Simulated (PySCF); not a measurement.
The aim was a calculation of C2H5, charge -1, singlet, at a GFN2-xTB geometry with HF/def2-SVP (PySCF).

Input for PySCF:
```python
from pyscf import gto, scf

mol = gto.Mole()
mol.atom = '''
    C    -0.010306    0.120392    0.842392
    C     0.007773    0.030426   -0.681039
    H    -0.900603   -0.502183    1.184667
    H     0.877217   -0.494407    1.205306
    H     0.017890   -0.994146   -1.166430
    H    -0.873090    0.539050   -1.106087
    H     0.893784    0.546778   -1.085575
'''
mol.basis = 'def2-svp'
mol.charge = -1
mol.spin = 0
mol.verbose = 4
mol.build()

mf = scf.RHF(mol)
mf.kernel
print('E =', mf.e_tot)
```

What the program printed (banner, timings and long lists left out):

```
PySCF version 2.14.0

[INPUT] verbose = 4
[INPUT] num. atoms = 7
[INPUT] num. electrons = 18
[INPUT] charge = -1
[INPUT] spin (= nelec alpha-beta = 2S) = 0
[INPUT] symmetry False subgroup None
[INPUT] Mole.unit = angstrom
[INPUT] Symbol           X                Y                Z      unit          X                Y                Z       unit  Magmom
[INPUT]  1 C     -0.010306000000   0.120392000000   0.842392000000 AA   -0.019475517440   0.227507907589   1.591890169525 Bohr   0.0
[INPUT]  2 C      0.007773000000   0.030426000000  -0.681039000000 AA    0.014688841166   0.057496807066  -1.286977190148 Bohr   0.0
[INPUT]  3 H     -0.900603000000  -0.502183000000   1.184667000000 AA   -1.701893016962  -0.948988334412   2.238696178810 Bohr   0.0
[INPUT]  4 H      0.877217000000  -0.494407000000   1.205306000000 AA    1.657699881813  -0.934293824068   2.277698236295 Bohr   0.0
[INPUT]  5 H      0.017890000000  -0.994146000000  -1.166430000000 AA    0.033807200368  -1.878663667832  -2.204233243476 Bohr   0.0
[INPUT]  6 H     -0.873090000000   0.539050000000  -1.106087000000 AA   -1.649900982097   1.018656867447  -2.090201499942 Bohr   0.0
[INPUT]  7 H      0.893784000000   0.546778000000  -1.085575000000 AA    1.689006974518   1.033260670937  -2.051439437675 Bohr   0.0

nuclear repulsion = 36.2577306922632
number of shells = 27
number of NR pGTOs = 83
number of NR cGTOs = 53
basis = def2-svp
ecp = {}
E = 0
```

Q: Diagnose this run.

A: mf.kernel was named but not called. No SCF is run; the script ends without an error and prints an energy of 0. Mend: mf.kernel().
```diff
 mf = scf.RHF(mol)
-mf.kernel
-print('E =', mf.e_tot)
+mf.kernel()
```
The mended run converges to -78.45861 Eh.
